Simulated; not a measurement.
The numbers below are computed, except where a source is named.
Species: Lv11+. Configuration: [Xe] 4f14 5d10 5f14 6s1 6p6 6d6 (not the ground configuration).

Level of theory: scalar-relativistic Kohn-Sham, r2SCAN, spin-polarised, spherical densities, finite nucleus; open shells are filled with parallel spins first (spin-orbit coupling, left out, can overturn this in heavy ions); meta-GGA in the generalised Kohn-Sham scheme; Fermi nuclear charge, rms radius 6.12 fm (estimated from 0.836 A^(1/3) + 0.57 fm) (a radial shooting solver on a logarithmic mesh with Libxc functionals).

Energy parts (hartree):
part                        energy
total                  -51613.4971
kinetic                 70687.9295
electron-nucleus      -139005.1868
Hartree                 17427.0221
exchange-correlation     -723.2619

Orbitals (lengths in bohr, moments of r in powers of bohr; <r^-3> diverges for s and p1/2; r(90%) holds 90 % of the orbital's charge):
[
 {"orbital": "1s up", "occ.": "1", "eigenvalue (hartree)": "-7804.821", "r(90%)": "0.0176", "<r^-3>": "-", "<r^4>": "4.918e-08"},
 {"orbital": "1s down", "occ.": "1", "eigenvalue (hartree)": "-7804.812", "r(90%)": "0.0176", "<r^-3>": "-", "<r^4>": "4.918e-08"},
 {"orbital": "2s up", "occ.": "1", "eigenvalue (hartree)": "-1625.444", "r(90%)": "0.0611", "<r^-3>": "-", "<r^4>": "5.820e-06"},
 {"orbital": "2s down", "occ.": "1", "eigenvalue (hartree)": "-1625.423", "r(90%)": "0.0611", "<r^-3>": "-", "<r^4>": "5.820e-06"},
 {"orbital": "2p up", "occ.": "3", "eigenvalue (hartree)": "-1188.907", "r(90%)": "0.0654", "<r^-3>": "138400", "<r^4>": "7.704e-06"},
 {"orbital": "2p down", "occ.": "3", "eigenvalue (hartree)": "-1188.886", "r(90%)": "0.0654", "<r^-3>": "138400", "<r^4>": "7.704e-06"},
 {"orbital": "3s up", "occ.": "1", "eigenvalue (hartree)": "-445.2199", "r(90%)": "0.149", "<r^-3>": "-", "<r^4>": "0.0002094"},
 {"orbital": "3s down", "occ.": "1", "eigenvalue (hartree)": "-445.2107", "r(90%)": "0.149", "<r^-3>": "-", "<r^4>": "0.0002093"},
 {"orbital": "3p up", "occ.": "3", "eigenvalue (hartree)": "-329.1636", "r(90%)": "0.168", "<r^-3>": "37090", "<r^4>": "0.0003326"},
 {"orbital": "3p down", "occ.": "3", "eigenvalue (hartree)": "-329.1546", "r(90%)": "0.168", "<r^-3>": "37090", "<r^4>": "0.0003326"},
 {"orbital": "3d up", "occ.": "5", "eigenvalue (hartree)": "-263.8801", "r(90%)": "0.160", "<r^-3>": "3061", "<r^4>": "0.0002731"},
 {"orbital": "3d down", "occ.": "5", "eigenvalue (hartree)": "-263.8639", "r(90%)": "0.160", "<r^-3>": "3061", "<r^4>": "0.0002731"},
 {"orbital": "4s up", "occ.": "1", "eigenvalue (hartree)": "-134.6715", "r(90%)": "0.307", "<r^-3>": "-", "<r^4>": "0.003882"},
 {"orbital": "4s down", "occ.": "1", "eigenvalue (hartree)": "-134.6491", "r(90%)": "0.307", "<r^-3>": "-", "<r^4>": "0.003882"},
 {"orbital": "4p up", "occ.": "3", "eigenvalue (hartree)": "-97.13047", "r(90%)": "0.352", "<r^-3>": "10970", "<r^4>": "0.006637"},
 {"orbital": "4p down", "occ.": "3", "eigenvalue (hartree)": "-97.11272", "r(90%)": "0.352", "<r^-3>": "10960", "<r^4>": "0.006634"},
 {"orbital": "4d up", "occ.": "5", "eigenvalue (hartree)": "-72.23682", "r(90%)": "0.372", "<r^-3>": "858.6", "<r^4>": "0.008127"},
 {"orbital": "4d down", "occ.": "5", "eigenvalue (hartree)": "-72.21451", "r(90%)": "0.372", "<r^-3>": "858.6", "<r^4>": "0.008122"},
 {"orbital": "4f up", "occ.": "7", "eigenvalue (hartree)": "-49.87088", "r(90%)": "0.362", "<r^-3>": "200.9", "<r^4>": "0.007228"},
 {"orbital": "4f down", "occ.": "7", "eigenvalue (hartree)": "-49.84850", "r(90%)": "0.362", "<r^-3>": "201.0", "<r^4>": "0.007223"},
 {"orbital": "5s up", "occ.": "1", "eigenvalue (hartree)": "-41.08411", "r(90%)": "0.593", "<r^-3>": "-", "<r^4>": "0.05505"},
 {"orbital": "5s down", "occ.": "1", "eigenvalue (hartree)": "-41.03450", "r(90%)": "0.593", "<r^-3>": "-", "<r^4>": "0.05507"},
 {"orbital": "5p up", "occ.": "3", "eigenvalue (hartree)": "-28.54341", "r(90%)": "0.695", "<r^-3>": "3194", "<r^4>": "0.1033"},
 {"orbital": "5p down", "occ.": "3", "eigenvalue (hartree)": "-28.50123", "r(90%)": "0.695", "<r^-3>": "3191", "<r^4>": "0.1030"},
 {"orbital": "5d up", "occ.": "5", "eigenvalue (hartree)": "-19.29971", "r(90%)": "0.791", "<r^-3>": "226.1", "<r^4>": "0.1708"},
 {"orbital": "5d down", "occ.": "5", "eigenvalue (hartree)": "-19.25289", "r(90%)": "0.789", "<r^-3>": "226.4", "<r^4>": "0.1692"},
 {"orbital": "5f up", "occ.": "7", "eigenvalue (hartree)": "-10.88657", "r(90%)": "0.940", "<r^-3>": "41.44", "<r^4>": "0.3348"},
 {"orbital": "5f down", "occ.": "7", "eigenvalue (hartree)": "-10.82005", "r(90%)": "0.934", "<r^-3>": "41.79", "<r^4>": "0.3257"},
 {"orbital": "6s up", "occ.": "1", "eigenvalue (hartree)": "-13.20657", "r(90%)": "1.16", "<r^-3>": "-", "<r^4>": "0.8151"},
 {"orbital": "6s down", "occ.": "0", "eigenvalue (hartree)": "-13.05684", "r(90%)": "1.16", "<r^-3>": "-", "<r^4>": "0.7966"},
 {"orbital": "6p up", "occ.": "3", "eigenvalue (hartree)": "-9.47924", "r(90%)": "1.41", "<r^-3>": "774.2", "<r^4>": "1.754"},
 {"orbital": "6p down", "occ.": "3", "eigenvalue (hartree)": "-9.27584", "r(90%)": "1.41", "<r^-3>": "787.0", "<r^4>": "1.731"},
 {"orbital": "6d up", "occ.": "5", "eigenvalue (hartree)": "-6.59800", "r(90%)": "1.71", "<r^-3>": "47.39", "<r^4>": "3.747"},
 {"orbital": "6d down", "occ.": "1", "eigenvalue (hartree)": "-6.39079", "r(90%)": "1.72", "<r^-3>": "47.12", "<r^4>": "3.826"}
]

The highest occupied level is 6d down at -173.90 eV. The configuration is held as typed, so some empty levels lie below it. The electron density at the nucleus is 5.911e+07 e/bohr^3 (large components only). Spin moment in Bohr magnetons: 5. The spin density at the nucleus is 25535 e/bohr^3 (1s 102, 2s -26, 3s 68, 4s 88, 5s 35, 6s 25268). The density falls to 0.001 e/bohr^3 at r = 2.53 bohr.

The calculation behind this took 0.23 s on one thread (processor not recorded).
